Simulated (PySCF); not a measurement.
C₅H₄F₂O, SMILES [C@@H]1(C(=O)C=C(C1)F)F. Atoms are numbered in the order given.

```xyz
12

O     -1.8299     1.3654     0.5472
C     -0.8647     0.7618     0.1578
C      0.5086     1.2652    -0.0748
C      1.2994     0.2054    -0.2946
F      2.5982     0.2450    -0.5293
C      0.6228    -1.1328    -0.2484
C     -0.8582    -0.7397    -0.2141
F     -1.5862    -1.4807     0.6766
H      0.8096     2.3112    -0.0239
H      0.8844    -1.6675     0.6793
H      0.9101    -1.7650    -1.1020
H     -1.3204    -0.8406    -1.2123
```

Coordinates come from a ωB97X-D3(BJ)/def2-SVP optimisation. The structure was generated by enumeration; whether it is a known compound was not checked. One conformer was computed; it need not be the lowest.

Method: M06-2X/def2-TZVP run with PySCF.

ESP charges are fitted to the potential on shells at 1.4 to 2.0 van der Waals radii. Atomic charges (e):

| atom | IAO | Mulliken | Löwdin | meta-Löwdin | ESP fit |
|---|---|---|---|---|---|
| O1 | -0.41 | -0.27 | 0.15 | ___ | -0.47 |
| C2 | 0.37 | 0.19 | -0.31 | 0.36 | 0.54 |
| C3 | -0.28 | -0.23 | -0.10 | -0.24 | -0.50 |
| C4 | 0.36 | 0.25 | -0.25 | ___ | 0.36 |
| F5 | -0.25 | -0.16 | 0.23 | ___ | -0.16 |
| C6 | -0.31 | -0.30 | -0.19 | -0.24 | -0.32 |
| C7 | 0.15 | 0.09 | -0.28 | 0.17 | 0.12 |
| F8 | -0.31 | -0.21 | 0.13 | -0.31 | -0.22 |
| H9 | 0.18 | 0.18 | 0.16 | ___ | 0.25 |
| H10 | 0.18 | 0.18 | 0.17 | 0.15 | 0.17 |
| H11 | 0.16 | 0.17 | 0.15 | 0.13 | 0.14 |
| H12 | 0.16 | 0.14 | 0.16 | ___ | 0.09 |

Task: Complete the blanks. (An estimate is asked for; the answer gives what the named calculation found.)

Result: 
- O1, meta-Löwdin: -0.41
- C4, meta-Löwdin: 0.35
- F5, meta-Löwdin: -0.24
- H9, meta-Löwdin: 0.15
- H12, meta-Löwdin: 0.13

Computed Mayer and Wiberg (Löwdin basis) orders of the bonds:
```
bond    Mayer  Wiberg
------  -----  ------
O1–C2    2.09    2.69
C2–C3    0.99    1.20
C3–C4    1.70    1.84
C4–F5    1.06    1.78
C4–C6    0.99    1.16
C2–C7    0.95    1.05
C6–C7    0.91    1.14
C7–F8    0.99    1.66
C3–H9    0.94    0.84
C6–H10   0.92    0.82
C6–H11   0.96    0.84
C7–H12   0.98    0.82
```
